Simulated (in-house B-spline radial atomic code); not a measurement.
Spin-orbit splittings of orbital energies (j = l + 1/2 less j = l - 1/2) and ratios of mean radii (lower j over upper j) along the 53-electron series, configuration [Kr] 4d10 4f7. Computed with a radial B-spline atomic code at the basis-set limit: Dirac-Hartree-Fock, average of the configuration, finite nuclei.

```tsv
ion	Z	splitting of 4d (eV)	radius ratio of 4d	splitting of 3p (eV)	radius ratio of 3p	splitting of 4f (eV)	radius ratio of 4f
U39+	92	50.247	0.97415	899.93	0.885	13.893	0.98782
Np40+	93	?	?	?	?	?	?
Pu41+	94	56.441	0.97311	1007.78	0.87893	15.856	0.98727
Am42+	95	?	?	?	?	?	?
Cm43+	96	63.197	0.97204	1127.09	0.87257	18.012	0.9867
Bk44+	97	66.796	0.97149	1191.38	0.86929	19.166	0.98641
Cf45+	98	70.548	0.97094	1258.97	0.86593	20.372	0.98612
Es46+	99	74.459	0.97037	1330.05	0.86249	21.632	0.98582
Fm47+	100	?	?	?	?	?	?
Md48+	101	82.772	0.96922	1483.39	0.85537	24.322	0.98521
No49+	102	87.184	0.96863	1566.07	0.85169	25.754	0.9849
```

**Question.** Fill in the row of Np40+.

**Answer.** splitting of 4d (eV): 53.276; radius ratio of 4d: 0.97363; splitting of 3p (eV): 952.53; radius ratio of 3p: 0.88199; splitting of 4f (eV): 14.851; radius ratio of 4f: 0.98754.

**Question.** Fill in the row of Am42+.

**Answer.** splitting of 4d (eV): 59.747; radius ratio of 4d: 0.97258; splitting of 3p (eV): 1065.92; radius ratio of 3p: 0.87579; splitting of 4f (eV): 16.909; radius ratio of 4f: 0.98699.

**Question.** Fill in the row of Fm47+.

**Answer.** splitting of 4d (eV): 78.532; radius ratio of 4d: 0.9698; splitting of 3p (eV): 1404.78; radius ratio of 3p: 0.85897; splitting of 4f (eV): 22.948; radius ratio of 4f: 0.98552.

**Question.** With what power of Z does the column «splitting of 4d (eV)» change over this range?

**Answer.** A fit of the logarithm of its size against log Z from Z = 92 to 102 has slope 5.34. An unscreened hydrogenic electron would give 4 at low Z; screening and relativity both raise the apparent power.

Timing: 11 timed runs behind this took 0.57 to 0.95 s of wall time each (median 0.92 s), on one thread (processor not recorded).
